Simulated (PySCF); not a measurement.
Si(Cl)2(OH)(NH2) (Cl2H3NOSi), SMILES N[Si](O)(Cl)Cl. Atoms are numbered in the order given.

```xyz
8

N     -1.4783     1.1461     0.5719
Si    -0.3720    -0.0320     0.0268
O     -1.2414    -1.3876    -0.3750
Cl     0.9784    -0.3430     1.5642
Cl     0.7692     0.4698    -1.6523
H     -2.2665     1.4214    -0.0178
H     -1.1528     1.9071     1.1697
H     -0.8026    -1.9576    -1.0315
```

Coordinates come from a PBE-D3(BJ)/def2-SVP optimisation. The structure was generated by enumeration, and PubChem lists no compound with its InChIKey, so it may never have been made. The values are those of a single conformer.

Method: PBE/def2-TZVP (PySCF).

ESP charges are fitted to the potential on shells at 1.4 to 2.0 van der Waals radii. Atomic charges (e):

| atom | ESP fit | Löwdin | IAO | meta-Löwdin |
|---|---|---|---|---|
| N1 | -0.74 | -0.23 | [?] | -0.71 |
| Si2 | 0.39 | -0.65 | 1.29 | 1.15 |
| O3 | -0.46 | -0.09 | [?] | -0.71 |
| Cl4 | -0.11 | 0.24 | -0.31 | -0.28 |
| Cl5 | -0.17 | 0.20 | -0.33 | -0.31 |
| H6 | 0.37 | 0.17 | 0.28 | 0.25 |
| H7 | 0.34 | 0.17 | 0.29 | 0.25 |
| H8 | 0.38 | 0.19 | [?] | 0.36 |

**Question.** Complete the blanks. (An estimate is asked for; the answer gives what the named calculation found.)

**Answer.** 
- N1, IAO: -0.84
- O3, IAO: -0.76
- H8, IAO: 0.38

**Question.** Give the Mayer and Wiberg (Löwdin basis) orders of the bonds. (Estimate from the structure and the level; the computed values follow.)

**Answer.** 
```tsv
bond	Mayer	Wiberg
N1–Si2	1.24	1.59
Si2–O3	1.27	1.70
Si2–Cl4	1.18	1.80
Si2–Cl5	1.14	1.75
N1–H6	0.91	0.94
N1–H7	0.91	0.94
O3–H8	0.87	1.00
```
